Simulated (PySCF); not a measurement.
Cost against size for one kind of job: PySCF, GIAO PBE0/pcSseg-1 NMR shielding, non-relativistic, gas phase; work: shieldings, ring-centre shieldings, charges and field gradients. Hardware: one thread, Arm Neoverse N1 (aarch64), on a shared host. Times come from a shared host and carry two figures at best. Peak memory is the resident size of the whole Python process, interpreter and libraries included.

```json
{"species (SMILES)": "CO[C@@H]1OCO[C@H]1F", "atoms": "15", "electrons": "64", "basis functions": "171", "SCF cycles": "14", "wall time": "44 s", "peak memory": "0.76 GiB"}
{"species (SMILES)": "C#C[Si@]1(F)C=C(C#N)[SiH2]1", "atoms": "13", "electrons": "78", "basis functions": "187", "SCF cycles": "15", "wall time": "?", "peak memory": "?"}
{"species (SMILES)": "C=C[C@@H]1[C@H](CF)O[C@@H]1F", "atoms": "17", "electrons": "70", "basis functions": "193", "SCF cycles": "14", "wall time": "60 s", "peak memory": "0.85 GiB"}
{"species (SMILES)": "CCC[S@@+]1C[CH2][AlH2-]1", "atoms": "20", "electrons": "72", "basis functions": "198", "SCF cycles": "12", "wall time": "60 s", "peak memory": "0.89 GiB"}
{"species (SMILES)": "CO[Si@@H]1[SiH2][SiH2][SiH2]S[SiH2]1", "atoms": "20", "electrons": "112", "basis functions": "238", "SCF cycles": "13", "wall time": "1.7 min", "peak memory": "1.1 GiB"}
{"species (SMILES)": "CS[Si@@H]1[SiH2][SiH2][Si@H]1O[SiH3]", "atoms": "20", "electrons": "112", "basis functions": "238", "SCF cycles": "13", "wall time": "?", "peak memory": "?"}
{"species (SMILES)": "CS[SiH2][Si]1([SiH3])[SiH2]O[SiH2]1", "atoms": "20", "electrons": "112", "basis functions": "238", "SCF cycles": "13", "wall time": "1.7 min", "peak memory": "1.1 GiB"}
{"species (SMILES)": "CS[Si@@H]1[SiH2][SiH2][SiH2][Si@H]1O", "atoms": "20", "electrons": "112", "basis functions": "238", "SCF cycles": "13", "wall time": "2.1 min", "peak memory": "1.1 GiB"}
{"species (SMILES)": "[SiH3]O[SiH2][Si@@H]1CS[Si@H]1[SiH3]", "atoms": "20", "electrons": "112", "basis functions": "238", "SCF cycles": "13", "wall time": "?", "peak memory": "?"}
{"species (SMILES)": "FC(F)(F)[C@@H]1C[SiH2]C[C@@H]1[SeH]", "atoms": "19", "electrons": "114", "basis functions": "246", "SCF cycles": "12", "wall time": "2.0 min", "peak memory": "1.1 GiB"}
{"species (SMILES)": "FC(F)(F)[C@@H]1C[SiH2]C[C@H]1[SeH]", "atoms": "19", "electrons": "114", "basis functions": "246", "SCF cycles": "12", "wall time": "2.0 min", "peak memory": "1.1 GiB"}
```

**Question.** Estimate the withheld figures.

**Answer.** `C#C[Si@]1(F)C=C(C#N)[SiH2]1`: 53 s, 0.82 GiB; `CS[Si@@H]1[SiH2][SiH2][Si@H]1O[SiH3]`: 2.0 min, 1.1 GiB; `[SiH3]O[SiH2][Si@@H]1CS[Si@H]1[SiH3]`: 2.0 min, 1.1 GiB.
